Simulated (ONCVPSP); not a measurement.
## Building the ONCV potential for U (Z = 92) (PBE, scalar-relativistic).

ONCVPSP 4.0.1 was run on this input:

```
# ATOM AND REFERENCE CONFIGURATION
# atsym  z   nc   nv     iexc    psfile
  U 92.00   13    5        4      upf
#
#   n    l    f
    1    0    2.00
    2    0    2.00
    2    1    6.00
    3    0    2.00
    3    1    6.00
    3    2   10.00
    4    0    2.00
    4    1    6.00
    4    2   10.00
    4    3   14.00
    5    0    2.00
    5    1    6.00
    5    2   10.00
    5    3    3.00
    6    0    2.00
    6    1    6.00
    6    2    1.00
    7    0    2.00
#
# PSEUDOPOTENTIAL AND OPTIMIZATION
# lmax
    3
#
#   l,   rc,      ep,       ncon, nbas, qcut
    0    2.25    0.00    4    7    4.80
    1    2.25    0.00    4    8    5.90
    2    4.00    0.00    4    9    4.00
    3    1.55    0.00    4    8   10.70
#
# LOCAL POTENTIAL
# lloc, lpopt,  rc(5),   dvloc0
    4    5    1.35    0.00
#
# VANDERBILT-KLEINMAN-BYLANDER PROJECTORs
# l, nproj, debl
    0    2    1.70
    1    2    3.50
    2    3    3.30
    3    2    1.00
#
# MODEL CORE CHARGE
# icmod, fcfact, rcfact
    0    0.00    0.00
#
# LOG DERIVATIVE ANALYSIS
# epsh1, epsh2, depsh
   -3.00    5.00    0.02
#
# OUTPUT GRID
# rlmax, drl
    6.00    0.01
#
# TEST CONFIGURATIONS
# ncnf
    4
# nvcnf
#   n    l    f
    5
    5    3    3.00
    6    0    2.00
    6    1    6.00
    6    2    1.00
    7    0    1.00
#
    5
    5    3    3.00
    6    0    2.00
    6    1    6.00
    6    2    1.00
    7    0    0.00
#
    5
    5    3    3.00
    6    0    2.00
    6    1    6.00
    6    2    0.00
    7    0    0.00
#
    6
    5    3    3.00
    6    0    2.00
    6    1    6.00
    6    2    0.00
    7    0    2.00
    7    1    1.00
#
```

Command:

```bash
oncvpsp.x < U.dat > U.out
```

Output (shortened: citation, most of the input echo, consistency checks and plot data are left out):

```
ONCVPSP  (Optimized Norm-Conservinng Vanderbilt PSeudopotential)
scalar-relativistic version 4.0.1

#   n    l    f        energy (Ha)
    1    0    2.00    -4.2669974E+03
    2    0    2.00    -7.9781210E+02
    2    1    6.00    -6.6231738E+02
    3    0    2.00    -2.0143285E+02
    3    1    6.00    -1.6384138E+02
    3    2   10.00    -1.3135414E+02
    4    0    2.00    -5.1334068E+01
    4    1    6.00    -3.9061909E+01
    4    2   10.00    -2.6749632E+01
    4    3   14.00    -1.3699386E+01
    5    0    2.00    -1.1402963E+01
    5    1    6.00    -7.6150911E+00
    5    2   10.00    -3.6373964E+00
    5    3    3.00    -1.2281280E-01
    6    0    2.00    -1.7587775E+00
    6    1    6.00    -8.5401921E-01
    6    2    1.00    -8.5465327E-02
    7    0    2.00    -1.5559177E-01

Reference configufation results
  iterations    27
  all-electron total energy (Ha)   -2.79790613D+04

Begin loop to  construct optimized pseudo wave functions
and semi-local pseudopoentials for all angular momenta

Calculating optimized projector #   1

 for l=   0

    Fraction of norm inside rc  0.940503
    Optimizing pswf for qcut=   4.79 a_B^-1,  ecut=  11.50 Ha
    Residual kinetic energy error=  6.96D-05 Ha

    Energy error per electron        Cutoff
         Ha          eV             Ha
         0.01000     0.27211        7.09
         0.00100     0.02721        9.29
         0.00010     0.00272       11.65
         0.00001     0.00027       23.67

Calculating optimized projector #   2

 for l=   0

    Fraction of norm inside rc  0.064129
    Optimizing pswf for qcut=   4.79 a_B^-1,  ecut=  11.50 Ha
    Residual kinetic energy error=  6.61D-05 Ha

    Energy error per electron        Cutoff
         Ha          eV             Ha
         0.01000     0.27211        5.80
         0.00100     0.02721        8.85
         0.00010     0.00272       11.31
         0.00001     0.00027       23.39

   Wellstate for l =  1  n =  9
     eigenvalue =   2.6460
     asymptotic potential =   3.1460
     half-point radius =  4.5717

Calculating optimized projector #   1

 for l=   1

    Fraction of norm inside rc  0.789241
    Optimizing pswf for qcut=   5.91 a_B^-1,  ecut=  17.44 Ha
    Residual kinetic energy error=  2.43D-06 Ha

    Energy error per electron        Cutoff
         Ha          eV             Ha
         0.01000     0.27211        8.59
         0.00100     0.02721       12.03
         0.00010     0.00272       14.34
         0.00001     0.00027       16.46

Calculating optimized projector #   2

 for l=   1

    Fraction of norm inside rc  0.114821
    Optimizing pswf for qcut=   5.91 a_B^-1,  ecut=  17.44 Ha
    Residual kinetic energy error=  4.60D-05 Ha

    Energy error per electron        Cutoff
         Ha          eV             Ha
         0.01000     0.27211       10.46
         0.00100     0.02721       14.01
         0.00010     0.00272       16.73
         0.00001     0.00027       32.66

   Wellstate for l =  2  n = 11
     eigenvalue =   3.2145
     asymptotic potential =   3.7145
     half-point radius =  6.9605

   Wellstate for l =  2  n = 13
     eigenvalue =   6.5145
     asymptotic potential =   7.0145
     half-point radius =  6.3908

Calculating optimized projector #   1

 for l=   2

    Fraction of norm inside rc  0.748675
    Optimizing pswf for qcut=   4.00 a_B^-1,  ecut=   8.01 Ha
    Residual kinetic energy error=  2.89D-08 Ha

    Energy error per electron        Cutoff
         Ha          eV             Ha
         0.01000     0.27211        3.25
         0.00100     0.02721        4.54
         0.00010     0.00272        5.50
         0.00001     0.00027        6.37

Calculating optimized projector #   2

 for l=   2

    Fraction of norm inside rc  0.197958
    Optimizing pswf for qcut=   4.00 a_B^-1,  ecut=   8.01 Ha
    Residual kinetic energy error=  1.17D-04 Ha

    Energy error per electron        Cutoff
         Ha          eV             Ha
         0.01000     0.27211        5.20
         0.00100     0.02721        5.85
         0.00010     0.00272        8.58
         0.00001     0.00027       22.12

Calculating optimized projector #   3

 for l=   2

    Fraction of norm inside rc  0.162732
    Optimizing pswf for qcut=   4.00 a_B^-1,  ecut=   8.01 Ha
    Residual kinetic energy error=  4.36D-02 Ha

    Energy error per electron        Cutoff
         Ha          eV             Ha
         0.01000     0.27211       20.53
         0.00100     0.02721       30.43
         0.00010     0.00272       41.10
         0.00001     0.00027       67.23

   Wellstate for l =  3  n =  6
     eigenvalue =   0.8772
     asymptotic potential =   1.3772
     half-point radius =  3.9240

Calculating optimized projector #   1

 for l=   3

    Fraction of norm inside rc  0.629854
    Optimizing pswf for qcut=  10.69 a_B^-1,  ecut=  57.10 Ha
    Residual kinetic energy error=  3.08D-06 Ha

    Energy error per electron        Cutoff
         Ha          eV             Ha
         0.01000     0.27211       36.74
         0.00100     0.02721       44.27
         0.00010     0.00272       50.00
         0.00001     0.00027       54.41

Calculating optimized projector #   2

 for l=   3

    Fraction of norm inside rc  0.119000
    Optimizing pswf for qcut=  10.69 a_B^-1,  ecut=  57.10 Ha
    Residual kinetic energy error=  2.32D-06 Ha

    Energy error per electron        Cutoff
         Ha          eV             Ha
         0.01000     0.27211       33.96
         0.00100     0.02721       42.55
         0.00010     0.00272       49.12
         0.00001     0.00027       54.08

Construct Vanderbilt / Kleinmman-Bylander projectors

B matrix Hermiticity error, ll=   0
   1   2    1.5540E-04

  Orthonormal projector coefficients  1.1044E+01  1.3237E+00

B matrix Hermiticity error, ll=   1
   1   2    3.3660E-04

  Orthonormal projector coefficients  9.7098E+00  1.2069E+00

B matrix Hermiticity error, ll=   2
   1   2    1.3708E-04
   1   3    2.2328E-04
   2   3   -1.1001E-04

  Orthonormal projector coefficients  7.4682E+00  4.3938E+00  4.0288E-01

B matrix Hermiticity error, ll=   3
   1   2    1.6841E-04

  Orthonormal projector coefficients -4.0482E+00 -1.1397E+00

Pseudoatom total energy  -51.191330

Diagnostic tests using Vanderbilt-Kleinman-Bylander pseudopotentials
  1 or more projectors used as specified by nproj input data

   l    rcore       rmatch      e in        delta e   norm test  slope test

   0   2.2626349   2.3313334  -1.7587775   0.0000016   1.0001689   1.0001647
   0   2.2626349   2.3313334  -0.1555918   0.0000019   1.0000299   1.0000244

   1   2.2626349   2.3313334  -0.8540192  -0.0000026   1.0000621   1.0000699
run_diag: lschvkbbe ERROR   2   3   1  60  2.64598079E+00  2.33138271E+00
   1   2.2626349   2.3313334   2.6459808  -0.3145981   0.0772068   0.2729278

   2   4.0180989   4.1400971  -0.0854653  -0.0000001   1.0000120   1.0000142
   2   4.0180989   4.1400971   3.2145347   0.0000202   1.0001279   1.0001279
run_diag: lschvkbbe ERROR   3   7   2  60  6.51453467E+00  6.76291936E+00
   2   4.0180989   4.1400971   6.5145347   0.2483847   0.0041423   7.0179374

   3   1.5521786   1.5993061  -0.1228128   0.0000067   1.0001612   1.0001306
   3   1.5521786   1.5993061   0.8771872  -0.0000141   1.0003906   1.0003906

 Testing for bound ghosts
   n   l    E NL Schr. Eq   E Basis Diag.   E Cutoff

       0                       -3.337642     37.22  WARNING - GHOST(-)
   1   0       -1.758776       -1.758774     37.22
   2   0       -0.155590       -0.131735     37.22

   2   1       -0.854022       -0.854007     59.24

   3   2       -0.085465       -0.085338     34.34

   4   3       -0.122806       -0.117789    161.22

 Testing for highly-localized positive-energy ghosts
       l    <radius>/rc     E Basis Diag.   E Cutoff

       1        0.229522        2.621586     59.24  WARNING - GHOST(+)

       2        0.217949        4.842496     34.34  WARNING - GHOST(+)

       2        0.739472        6.814268     34.34  WARNING - GHOST(+)

Test configuration 0

   n   l     f        eae           eps        diff
   1   0  2.0000-4266.99739060
   2   0  2.0000 -797.81210092
   2   1  6.0000 -662.31737987
   3   0  2.0000 -201.43285150
   3   1  6.0000 -163.84138161
   3   2 10.0000 -131.35414117
   4   0  2.0000  -51.33406810
   4   1  6.0000  -39.06190904
   4   2 10.0000  -26.74963220
   4   3 14.0000  -13.69938642
   5   0  2.0000  -11.40296255
   5   1  6.0000   -7.61509105
   5   2 10.0000   -3.63739644
   5   3  3.0000   -0.12281280   -0.12280609    6.71D-06
   6   0  2.0000   -1.75877753   -1.75877594    1.59D-06
   6   1  6.0000   -0.85401921   -0.85402177   -2.56D-06
   6   2  1.0000   -0.08546533   -0.08546541   -7.96D-08
   7   0  2.0000   -0.15559177   -0.15558987    1.89D-06

    Total energies and differences
      AE_ref= -2.79790613D+04  AE_tst= -2.79790613D+04  dif=  0.00D+00
      PS_ref= -5.11913303D+01  PS_tst= -5.11913303D+01  dif=  1.14D-13
      PSP excitation error= -1.14D-13

Test configuration 1

   n   l     f        eae           eps        diff
   1   0  2.0000-4267.22104313
   2   0  2.0000 -798.03478132
   2   1  6.0000 -662.54008018
   3   0  2.0000 -201.65515105
   3   1  6.0000 -164.06368288
   3   2 10.0000 -131.57642469
   4   0  2.0000  -51.55645930
   4   1  6.0000  -39.28430099
   4   2 10.0000  -26.97200460
   4   3 14.0000  -13.92171809
   5   0  2.0000  -11.62527633
   5   1  6.0000   -7.83744214
   5   2 10.0000   -3.85978547
   5   3  3.0000   -0.34461621   -0.34901650   -4.40D-03
   6   0  2.0000   -1.98209116   -1.98648881   -4.40D-03
   6   1  6.0000   -1.07717929   -1.08076556   -3.59D-03
   6   2  1.0000   -0.28935521   -0.29079235   -1.44D-03
   7   0  1.0000   -0.34140755   -0.34301663   -1.61D-03

    Total energies and differences
      AE_ref= -2.79790613D+04  AE_tst= -2.79788149D+04  dif=  2.46D-01
      PS_ref= -5.11913303D+01  PS_tst= -5.09440548D+01  dif=  2.47D-01
      PSP excitation error= -8.20D-04

Test configuration 2

   n   l     f        eae           eps        diff
   1   0  2.0000-4267.48099150
   2   0  2.0000 -798.29341720
   2   1  6.0000 -662.79873955
   3   0  2.0000 -201.91315867
   3   1  6.0000 -164.32168918
   3   2 10.0000 -131.83442462
   4   0  2.0000  -51.81452513
   4   1  6.0000  -39.54235726
   4   2 10.0000  -27.23002865
   4   3 14.0000  -14.17967858
   5   0  2.0000  -11.88304480
   5   1  6.0000   -8.09520317
   5   2 10.0000   -4.11751043
   5   3  3.0000   -0.60026365   -0.61113154   -1.09D-02
   6   0  2.0000   -2.24016461   -2.25093294   -1.08D-02
   6   1  6.0000   -1.33317638   -1.34198764   -8.81D-03
   6   2  1.0000   -0.52111479   -0.52297508   -1.86D-03

    Total energies and differences
      AE_ref= -2.79790613D+04  AE_tst= -2.79783721D+04  dif=  6.89D-01
      PS_ref= -5.11913303D+01  PS_tst= -5.04981719D+01  dif=  6.93D-01
      PSP excitation error= -3.95D-03

Test configuration 3

psatom: WARNING lschvkbb convergence error n,l,iter=   3   2   4
ea(ii),et,emin,emax -9.271182E-02 -1.019830E-01 -1.019830E-01 -1.019830E-01
run_config: WARNING for fully non-local PS atom, stg. 1
 WARNING no output for configuration 4

Test configuration 4

   n   l     f        eae           eps        diff
   1   0  2.0000-4267.08626848
   2   0  2.0000 -797.90237580
   2   1  6.0000 -662.40764772
   3   0  2.0000 -201.52212405
   3   1  6.0000 -163.93063803
   3   2 10.0000 -131.44360513
   4   0  2.0000  -51.42324864
   4   1  6.0000  -39.15111010
   4   2 10.0000  -26.83886988
   4   3 14.0000  -13.78851933
   5   0  2.0000  -11.49213075
   5   1  6.0000   -7.70445964
   5   2 10.0000   -3.72754006
   5   3  3.0000   -0.21096210   -0.20979283    1.17D-03
   6   0  2.0000   -1.85090677   -1.84940115    1.51D-03
   6   1  6.0000   -0.94132370   -0.94120454    1.19D-04
   7   0  2.0000   -0.20150510   -0.20134523    1.60D-04
   7   1  1.0000   -0.07196146   -0.07204189   -8.04D-05

    Total energies and differences
      AE_ref= -2.79790613D+04  AE_tst= -2.79790028D+04  dif=  5.86D-02
      PS_ref= -5.11913303D+01  PS_tst= -5.11327980D+01  dif=  5.85D-02
      PSP excitation error=  4.50D-05
```

Note: ghosts flagged at negative energy: s at -90.8 eV; GHOST(+) flagged for p at 71.3 eV, d at 131.8 eV, d at 185.4 eV. A true bound ghost makes a file unfit for plane-wave use.

The run took about 8.2 s on one core of a shared server CPU.
